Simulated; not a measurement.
A set of 12 reactions (ligand exchange), with CCSD(T)/CBS values in kJ/mol:

```json
{"reaction": "`[CH3][GaH][F]` + `N=C=O` → `[CH3][GaH][N]=C=O` + H–F", "ΔE": "1.5"}
{"reaction": "`F[CH2][AlH][O][SiH3]` + CH₃SH → `C[S][AlH][CH2]F` + `O[SiH3]`", "ΔE": "50.0"}
{"reaction": "`C[O][Sn]([CH3])([SH])[Cl]` + HCl → `C[O][Sn]([SH])([Cl])[Cl]` + CH₄", "ΔE": "-88.7"}
{"reaction": "`[NH2][Sc]([O][SiH3])[O][SiH3]` + `COB(O)O` → `COB(O)O[SiH3]` + `[NH2][Sc]([OH])[O][SiH3]`", "ΔE": "36.6"}
{"reaction": "`[CH3][GeH]([F])[NH]C(C)(C)C` + CH₃OH → `C[O][GeH]([CH3])[NH]C(C)(C)C` + H–F", "ΔE": "36.1"}
{"reaction": "`O[SiH2]O[SiH2][SiH3]` + HCl → `O[SiH2]O[SiH2]Cl` + SiH₄", "ΔE": "-118.2"}
{"reaction": "`C[SiH](O)O[SiH](O)O` + CH₃OH → `CO[SiH](C)O` + `O[SiH](O)O`", "ΔE": "24.3"}
{"reaction": "`OC1([SiH2]F)BC1` + `C[NH][GeH3]` → `C[N]([GeH3])[SiH2]F` + `OC1BC1`", "ΔE": "-73.1"}
{"reaction": "`C[SiH](O)O[SiH](O)O` + HCl → `C[SiH](O)Cl` + `O[SiH](O)O`", "ΔE": "25.5"}
{"reaction": "`[F][SbH][SbH2]` + CH₃OH → `C[O][SbH][F]` + `[SbH3]`", "ΔE": "34.3"}
{"reaction": "`N=C[SiH2]F` + H₂Se → `N=C[SiH2][SeH]` + H–F", "ΔE": "63.4"}
{"reaction": "`[NH2][Cd][O][SiH3]` + HBr → `[SiH3][O][Cd][Br]` + NH₃", "ΔE": "-152.4"}
```

Gas-phase electronic energies from the program, PBE0-D4/def2-TZVP geometries. CCSD(T)/CBS adds triple-zeta CCSD(T) − MP2 to the extrapolated MP2 energy (def2 sets, frozen cores). This one scheme is used for every species. Functionals use def2-TZVPP. B3LYP here is the variant with VWN-RPA as its local correlation; programs differ in this. def2 core potentials past Kr. For Br, Cd, Ga, Ge, Sb, Sc, Se, Sn outer-core shells are correlated without core-valence functions, which leaves a few kJ/mol of doubt a bond. Scalar relativity is left out up to krypton. One conformer a species, not always the lowest.

(1) Give the mean, mean absolute and largest difference (level minus CCSD(T)/CBS, kJ/mol) for: PBE-D4, PBE0-D4, B3LYP-D4, ωB97M-V, PBE0, HF/def2-TZVPP, MP2/def2-TZVPP, SCS-MP2/def2-TZVPP, CCSD/def2-TZVPP, CCSD(T)/def2-TZVPP, SCS-MP2/def2-QZVPP, HF/CBS(def2), MP2/CBS(def2), CCSD/CBS(def2). (An estimate is asked.)

The largest T1 diagnostic in the set is 0.018, for `N=C=O` (customary mark 0.02).

CCSD(T)/CBS is a level of theory with its own doubt, and the functionals carry their triple-zeta basis error, so these figures describe this set and don't rank the functionals.

## Answers

(1) The program gave:
```json
{"level": "PBE-D4", "mean": "2.4", "mean absolute": "8.9", "largest": "16.8"}
{"level": "PBE0-D4", "mean": "0.8", "mean absolute": "5.4", "largest": "10.7"}
{"level": "B3LYP-D4", "mean": "2.6", "mean absolute": "4.4", "largest": "11.6"}
{"level": "ωB97M-V", "mean": "0.7", "mean absolute": "4.3", "largest": "11.3"}
{"level": "PBE0", "mean": "1.4", "mean absolute": "6.4", "largest": "12.1"}
{"level": "HF/def2-TZVPP", "mean": "-0.6", "mean absolute": "13.1", "largest": "-35.3"}
{"level": "MP2/def2-TZVPP", "mean": "-0.8", "mean absolute": "3.6", "largest": "12.1"}
{"level": "SCS-MP2/def2-TZVPP", "mean": "0.7", "mean absolute": "4.5", "largest": "10.2"}
{"level": "CCSD/def2-TZVPP", "mean": "1.9", "mean absolute": "3.6", "largest": "8.4"}
{"level": "CCSD(T)/def2-TZVPP", "mean": "1.6", "mean absolute": "3.5", "largest": "9.9"}
{"level": "SCS-MP2/def2-QZVPP", "mean": "0.0", "mean absolute": "3.7", "largest": "-9.9"}
{"level": "HF/CBS(def2)", "mean": "0.0", "mean absolute": "14.5", "largest": "-34.9"}
{"level": "MP2/CBS(def2)", "mean": "-2.4", "mean absolute": "3.7", "largest": "-10.6"}
{"level": "CCSD/CBS(def2)", "mean": "0.3", "mean absolute": "1.9", "largest": "-5.3"}
```

Wall times of runs on species here (2 to 26 atoms): PBE-D4/def2-TZVPP single point (40 runs), 0.2 to 15 s each on 2 to 6 threads, plus one NVIDIA H100 GPU for 10 of the runs; B3LYP-D4/def2-TZVPP single point (40 runs), 0.25 to 12 s each on 2 to 6 threads, plus one NVIDIA H100 GPU for 10 of the runs; CCSD(T)/def2-QZVPP single point (11 runs), 0.75 to 87 s each on 2 to 4 threads; wB97M-V/def2-TZVPP single point (40 runs), 0.55 to 19 s each on 2 to 6 threads, plus one NVIDIA H100 GPU for 10 of the runs; CCSD(T)/def2-TZVPP single point (40 runs), 0.25 s to 5.7 min each on 2 to 6 threads, plus one NVIDIA H100 GPU for 10 of the runs; PBE0-D4/def2-TZVP vibrational analysis (28 runs), 1.2 s to 2.8 min each on 2 to 4 threads, plus one NVIDIA H100 GPU for 3 of the runs. They ran on various AMD EPYC, Arm Neoverse and Intel Xeon processors (where recorded). Some hosts and some GPUs were shared, and the program was a development build.
